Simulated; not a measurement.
Reactions of Cl$_{3}$HSn (`[Cl][SnH]([Cl])[Cl]`).

Gas-phase electronic energies from the program, PBE0-D4/def2-TZVP geometries. CCSD(T)/CBS adds triple-zeta CCSD(T) − MP2 to the extrapolated MP2 energy (def2 sets, frozen cores). This one scheme is used for every species. Functionals use def2-TZVPP. Open shells (•) are unrestricted, without spin–orbit coupling. Elements past krypton have def2 core potentials. For Mo, Sn outer-core shells are correlated without core-valence functions, which leaves a few kJ/mol of doubt a bond. One conformer a species, not always the lowest.

| reaction | PBE-D4 (eV) | CCSD(T)/CBS(def2) (eV) |
| --- | --- | --- |
| `[Cl][SnH]([Cl])[Cl]` + `[OH]`• → `[Cl][Sn]([Cl])[Cl]`• + H₂O | -2.52 | -2.20 |
| `[Cl][SnH]([Cl])[Cl]` + `F[SiH2]O[SiH2]F` → `[F][Sn]([Cl])([Cl])[Cl]` + `F[SiH2]O[SiH3]` | 1.07 | 1.17 |
| `[Cl][SnH]([Cl])[Cl]` + H₂ → `[Cl][SnH2][Cl]` + HCl | 0.69 | 0.71 |
| `[Cl][SnH]([Cl])[Cl]` + `CO[Si](O)(O)O` → `O[Si](O)(O)[O][Sn]([Cl])([Cl])[Cl]` + CH₄ | -1.47 | -1.63 |
| `[Cl][SnH]([Cl])[Cl]` + `CN[SiH2]F` → `C[NH][SnH]([Cl])[Cl]` + `F[SiH2]Cl` | 0.49 | 0.48 |
| `[Cl][SnH]([Cl])[Cl]` + H₂O → `[OH][SnH]([Cl])[Cl]` + HCl | 0.60 | 0.62 |
| `[Cl][SnH]([Cl])[Cl]` + `CC[SiH](Cl)O[SiH3]` → `[Cl][Sn]([Cl])([Cl])[Cl]` + `CC[SiH2]O[SiH3]` | 0.43 | 0.42 |
| `[Cl][SnH]([Cl])[Cl]` → `[Cl][Sn][Cl]` + HCl | 0.26 | 0.47 |
| `[Cl][SnH]([Cl])[Cl]` + CH₃SH → `C[S][SnH]([Cl])[Cl]` + HCl | 0.13 | 0.15 |
| `[Cl][SnH]([Cl])[Cl]` + `[F][Mo]([F])([F])(=[S])[Cl]` → `[F][SnH]([Cl])[Cl]` + `[F][Mo]([F])(=[S])([Cl])[Cl]` | 0.43 | 0.36 |

Largest T1 diagnostic: 0.024, for `[F][Mo]([F])([F])(=[S])[Cl]`.

Wall-clock times of runs on species here (2 to 15 atoms): PBE-D4/def2-TZVPP single point (26 runs), 0.1 to 13 s each on 2 to 5 threads, plus one NVIDIA H100 GPU for 3 of the runs; PBE0-D4/def2-TZVP vibrational analysis (22 runs), 0.15 s to 5.3 min each on 2 to 5 threads, plus one NVIDIA H100 GPU for 2 of the runs. They ran on various AMD EPYC, Arm Neoverse and Intel Xeon processors (where recorded). Some hosts and some GPUs were shared, and the program was a development build.
